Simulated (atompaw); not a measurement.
# Pseudopotential generation for manganese: PAW (atompaw), LDA (PW92), scalar-relativistic.

atompaw 4.2.0.5 input, output lines left out:

```
Mn 25
LDA-PW scalarrelativistic loggrid 1500 logderivrange -9 5 351
4 4 3 0 0 0
4 0 1.5
4 1 0
3 2 5
0 0 0
c
c
v
v
c
v
v
v
2
1.85 1.35 1.50 1.70
n
n
y
-0.25
n
custom polynom2 7 10 vanderbiltortho sinc
3 -0.5 troulliermartins
0.90
1.80
1.30
1.85
1.85
1.85
```

All-electron outer shells of the reference configuration (LDA (PW92), scalar-relativistic, ld1.x):

| shell | level (eV) | outermost node (bohr) | outermost maximum (bohr) |
| --- | --- | --- | --- |
| 2p | -633.68 | – | 0.19 |
| 3s | -89.37 | 0.34 | 0.74 |
| 3p | -58.46 | 0.31 | 0.75 |
| 3d | -10.93 | – | 0.75 |
| 4s | -8.61 | 1.05 | 2.41 |
| 4p | -4.29 | 1.15 | 3.10 |

Does the generator finish with these settings?

Yes, a potential is produced.

Estimate the cutoffs (Ry, on a coarse ladder) from which the occupation-weighted sum of valence levels, in a spherical-Bessel basis at the reference potential, stays within 10 and 1 mRy of its value at 400 Ry.

200 Ry and over 300 Ry.

Does the potential have ghost states?

No extra level below or beside the all-electron valence levels (s, p, d, f tested).

Is the overlap operator S = 1 + Σ q|β⟩⟨β| positive definite (Bessel basis up to 400 Ry)?

Yes: its lowest eigenvalue is 0.60 (s channel).

Which valence shell sets the plane-wave cutoff?

3p: its level needs 260 Ry to come within 1 mRy, against 70 Ry for 3s.

Cost: the atompaw run behind this needed 5.3 s of wall time on one thread (processor not recorded).
